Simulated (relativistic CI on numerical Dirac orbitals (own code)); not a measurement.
Level scheme of Rf¹⁰⁺

Calculated at this level of theory: Dirac-Coulomb-Breit CI, separate exchange-only KLI orbitals for each configuration, model QED, unscaled Slater integrals (own radial code, finite nucleus).

Configuration list (outside the closed core [Xe] 4f14 5d10): 5f8 6s2 6p6, 5f9 6s2 6p5, 5f9 6s 6p6, 5f7 6s2 6p6 6d, 5f8 6s 6p6 7s, 5f10 6p6, 5f11 6p5, 5f6 6s2 6p6 7s2, 5f5 6s2 6p6 6d 7s2. Double excitations out of closed p, d and f shells are left out; levels of such configurations are missing from the list, as are those of other unlisted configurations, and high levels can miss mixing partners.

| No. | Configuration | Term | J | E (cm⁻¹) | % | Next component (%) | jj configuration (%) |
| --- | --- | --- | --- | --- | --- | --- | --- |
| 1 | 5f9 6s2 6p5 | 7I | 9 | 0.0 | 66 | 27 5K | 5f7/2^3 6p3/2^3 (66) |
| 2 | 5f9 6s2 6p5 | 5I | 8 | 13616.1 | 39 | 37 7H | 5f7/2^3 6p3/2^3 (74) |
| 3 | 5f9 6s2 6p5 | 5G | 6 | 13819.3 | 52 | 20 3H | 5f7/2^3 6p3/2^3 (71) |
| 4 | 5f9 6s2 6p5 | 7G | 7 | 14222.1 | 35 | 34 5H | 5f7/2^3 6p3/2^3 (69) |
| 5 | 5f9 6s2 6p5 | 5G | 6 | 18611.5 | 32 | 23 7F | 5f7/2^3 6p3/2^3 (61) |
| 6 | 5f9 6s2 6p5 | 5F | 5 | 19532.5 | 27 | 22 3G | 5f7/2^3 6p3/2^3 (80) |
| 7 | 5f9 6s2 6p5 | 7I | 8 | 21627.8 | 69 | 12 5I | 5f5/2^5 5f7/2^4 6p3/2^3 (75) |
| 8 | 5f9 6s2 6p5 | 5H | 7 | 26243.0 | 39 | 16 7G | 5f7/2^3 6p3/2^3 (51) |
| 9 | 5f9 6s2 6p5 | 3D | 3 | 26328.4 | 34 | 17 3F | 5f7/2^3 6p3/2^3 (79) |
| 10 | 5f9 6s2 6p5 | 5F | 5 | 28482.5 | 19 | 17 7D | 5f7/2^3 6p3/2^3 (46) |
| 11 | 5f9 6s2 6p5 | 5F | 4 | 28784.6 | 21 | 18 3F | 5f7/2^3 6p3/2^3 (66) |
| 12 | 5f9 6s2 6p5 | 3P | 2 | 29499.1 | 17 | 16 5D | 5f7/2^3 6p3/2^3 (81) |
| 13 | 5f9 6s2 6p5 | 5G | 6 | 31140.4 | 41 | 15 3H | 5f7/2^3 6p3/2^3 (69) |
| 14 | 5f9 6s2 6p5 | 7G | 7 | 31759.9 | 50 | 14 5H | 5f5/2^5 5f7/2^4 6p3/2^3 (62) |
| 15 | 5f9 6s2 6p5 | 3F | 4 | 32189.3 | 27 | 17 5D | 5f7/2^3 6p3/2^3 (62) |
| 16 | 5f9 6s2 6p5 | 7G | 6 | 32641.0 | 23 | 19 5G | 5f5/2^5 5f7/2^4 6p3/2^3 (74) |
| 17 | 5f9 6s2 6p5 | 3L | 9 | 32858.6 | 26 | 22 7I | 5f5/2^5 5f7/2^4 6p3/2^3 (58) |
| 18 | 5f9 6s2 6p5 | 5F | 3 | 33091.9 | 16 | 16 5D | 5f7/2^3 6p3/2^3 (61) |
| 19 | 5f9 6s2 6p5 | 3D | 1 | 33330.7 | 28 | 17 1P | 5f7/2^3 6p3/2^3 (81) |
| 20 | 5f9 6s2 6p5 | 5G | 5 | 33568.2 | 43 | 27 7G | 5f5/2^5 5f7/2^4 6p3/2^3 (78) |
| 21 | 5f9 6s2 6p5 | 7H | 7 | 35240.6 | 38 | 23 5I | 5f5/2^5 5f7/2^4 6p3/2^3 (65) |
| 22 | 5f9 6s2 6p5 | 7F | 4 | 35276.3 | 22 | 12 3F | 5f5/2^5 5f7/2^4 6p3/2^3 (43) |
| 23 | 5f9 6s2 6p5 | 5F | 5 | 35805.0 | 30 | 22 7G | 5f5/2^5 5f7/2^4 6p3/2^3 (51) |
| 24 | 5f9 6s2 6p5 | 5I | 6 | 37681.0 | 18 | 17 7G | 5f5/2^5 5f7/2^4 6p3/2^3 (69) |
| 25 | 5f9 6s2 6p5 | 7G | 2 | 38957.3 | 37 | 26 5F | 5f5/2^5 5f7/2^4 6p3/2^3 (38) |
| 26 | 5f9 6s2 6p5 | 7G | 1 | 39183.9 | 29 | 26 5F | 5f7/2^3 6p3/2^3 (48) |
| 27 | 5f9 6s2 6p5 | 5L | 10 | 39526.4 | 56 | 27 5M | 5f5/2^5 5f7/2^4 6p3/2^3 (93) |
| 28 | 5f9 6s2 6p5 | 5M | 11 | 39815.0 | 61 | 21 3N | 5f5/2^5 5f7/2^4 6p3/2^3 (90) |
| 29 | 5f9 6s2 6p5 | 5G | 4 | 39950.6 | 30 | 15 5F | 5f5/2^5 5f7/2^4 6p3/2^3 (74) |
| 30 | 5f9 6s2 6p5 | 7G | 3 | 41191.6 | 21 | 17 5F | 5f5/2^5 5f7/2^4 6p3/2^3 (68) |
| 31 | 5f9 6s2 6p5 | 5H | 5 | 41384.1 | 19 | 14 3G | 5f5/2^5 5f7/2^4 6p3/2^3 (55) |
| 32 | 5f9 6s2 6p5 | 5D | 2 | 43142.8 | 18 | 14 5F | 5f5/2^5 5f7/2^4 6p3/2^3 (84) |
| 33 | 5f9 6s2 6p5 | 7H | 8 | 43206.5 | 17 | 16 3L | 5f5/2^5 5f7/2^4 6p3/2^3 (75) |
| 34 | 5f9 6s2 6p5 | 5G | 3 | 43428.1 | 21 | 16 7D | 5f5/2^5 5f7/2^4 6p3/2^3 (62) |
| 35 | 5f9 6s2 6p5 | 3K | 6 | 43725.8 | 16 | 16 3I | 5f5/2^5 5f7/2^4 6p3/2^3 (49) |
| 36 | 5f9 6s2 6p5 | 5F | 4 | 44420.7 | 24 | 20 5D | 5f5/2^5 5f7/2^4 6p3/2^3 (62) |
| 37 | 5f9 6s2 6p5 | 7D | 1 | 44455.5 | 24 | 22 5P | 5f5/2^5 5f7/2^4 6p3/2^3 (79) |
| 38 | 5f9 6s2 6p5 | 3D | 3 | 44732.9 | 16 | 16 5F | 5f5/2^5 5f7/2^4 6p3/2^3 (41) |
| 39 | 5f9 6s2 6p5 | 5D | 0 | 45520.0 | 38 | 35 3P | 5f7/2^3 6p3/2^3 (45) |
| 40 | 5f9 6s2 6p5 | 3I | 7 | 45878.9 | 17 | 16 5I | 5f5/2^5 5f7/2^4 6p3/2^3 (74) |
| 41 | 5f9 6s2 6p5 | 5D | 4 | 46519.5 | 18 | 16 3F | 5f5/2^5 5f7/2^4 6p3/2^3 (46) |
| 42 | 5f9 6s2 6p5 | 5D | 2 | 46564.9 | 21 | 16 5G | 5f5/2^5 5f7/2^4 6p3/2^3 (54) |
| 43 | 5f9 6s2 6p5 | 5D | 1 | 48212.1 | 22 | 18 7G | 5f5/2^5 5f7/2^4 6p3/2^3 (59) |
| 44 | 5f9 6s2 6p5 | 3G | 3 | 49345.8 | 21 | 16 5H | 5f5/2^5 5f7/2^4 6p3/2^3 (52) |
| 45 | 5f9 6s2 6p5 | 5G | 5 | 49959.5 | 28 | 24 7H | 5f5/2^5 5f7/2^4 6p3/2^3 (68) |

Energies count from the lowest computed level. Filled j subshells are mostly left out of the jj labels.

The mean weight of the leading LS term, summed over parents, in these 45 levels is 30 %, and that of the leading jj configuration (from the same eigenvectors) 65 %, so jj coupling describes them better and the LS labels are nominal.

At this charge energies of transitions that change n are usually good to better than 1 %, and those within a shell (Δn = 0) to a few per cent. Terms inside the open d or f shell come out 10 to 20 % too wide with unscaled integrals. Levels and lines within the n = 5 or 6 shells can be off by up to 10 % or somewhat more, and those that change n by about 2 %, since core polarisation is missing. The computed lowest level isn't the tabulated ground level, which NIST ASD gives as 5f8 7F6.

LS names give the leading component of a level, which can be under half, so a name can repeat, a term be missing and a line seem to break the LS rules.

Time and hardware: the calculation behind this took 11 s of wall time on one thread of AMD EPYC 7B13 (Zen 3). The host was shared, so the time is rough.
